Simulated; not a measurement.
Compare A (`CC[SiH](O)O`) with its isomer B (`CO[SiH2]OC`).

Isolated molecules relaxed with PBE0-D4/def2-TZVP; ΔE leaves out vibrations. CCSD(T)/CBS is the MP2 limit (def2-TZVPP, def2-QZVPP) plus CCSD(T) − MP2 in def2-TZVPP, frozen cores. Functionals use def2-TZVPP. One conformer a species, not always the lowest.

A:

```xyz
13

C    -0.034    1.772    0.364
C    -0.389    0.341    0.763
Si   -0.120   -0.901   -0.594
O    -0.563   -2.426   -0.159
O     1.482   -0.798   -0.965
H     1.019    1.852    0.084
H    -0.626    2.105   -0.493
H    -0.218    2.474    1.180
H    -1.437    0.275    1.074
H     0.205    0.032    1.632
H    -0.952   -0.632   -1.795
H    -0.162   -2.795    0.630
H     1.793   -1.298   -1.721
```

B:

```xyz
13

C     0.287    1.519   -1.476
O    -0.220    1.368   -0.169
Si   -1.127    0.092    0.306
O    -0.308   -1.325    0.312
C     0.758   -1.604    1.192
H    -0.476    1.303   -2.233
H     0.616    2.552   -1.600
H     1.142    0.856   -1.647
H    -1.566    0.442    1.678
H    -2.243   -0.132   -0.644
H     0.945   -2.679    1.176
H     0.521   -1.307    2.221
H     1.671   -1.085    0.883
```

Question: Which is lower in electronic energy at CCSD(T)/CBS, and by how much? (Best estimate.)

Answer: the program gave: A, by 152.8 kJ/mol.

Question: Give E(B) − E(A) in kJ/mol with HF/def2-TZVPP, MP2/def2-TZVPP, r2SCAN-D4, PBE-D4, CCSD(T)/def2-SVP, BLYP-D4, LDA (SPW92). (An estimate is asked.)

Answer: Computed: HF/def2-TZVPP 123.7, MP2/def2-TZVPP 158.6, r2SCAN-D4 149.5, PBE-D4 146.7, CCSD(T)/def2-SVP 124.0, BLYP-D4 133.0, LDA (SPW92) 151.8. None reverses the order clearly.

Question: Does the order hold for the free energy at 298.15 K (harmonic terms from PBE0-D4)? (Estimate.)

Answer: Computed: Yes: G(B) − G(A) = +148.3 kJ/mol, for one conformer each. Modes under 60 cm⁻¹, often nearly free rotors, make the harmonic entropy too high.

Largest T1 diagnostic: 0.011.

From BLYP to BHLYP (50 % exact exchange), in def2-TZVPP and without D4, E(B) − E(A) moves by +5.4 kJ/mol. Leaving LDA and LC-ωPBE aside and taking each functional with its dispersion term where it has one, the values, not all of them listed here, spread over 21.3 kJ/mol, from BLYP-D4 to PBE-QIDH. LDA lies +6.2 kJ/mol from PBE without D4.

Wall times of runs on species here (13 atoms): BLYP-D4/def2-TZVPP single point (2 runs), 2.2 to 2.4 s each; LC-wPBE/def2-TZVPP single point, 3.1 s; r2SCAN-D4/def2-TZVPP single point (2 runs), 4.7 to 6 s each; CCSD(T)/def2-SVP single point (2 runs), 6 to 7.5 s each; PBE0-D4/def2-TZVP relaxation (2 runs), 37 to 53 s each; CCSD(T)/def2-TZVPP single point (2 runs), 2.5 to 5 min each. They ran on 4 threads of Intel Xeon Platinum 8259CL (where recorded). Some hosts were shared with other jobs. The program was a development build.
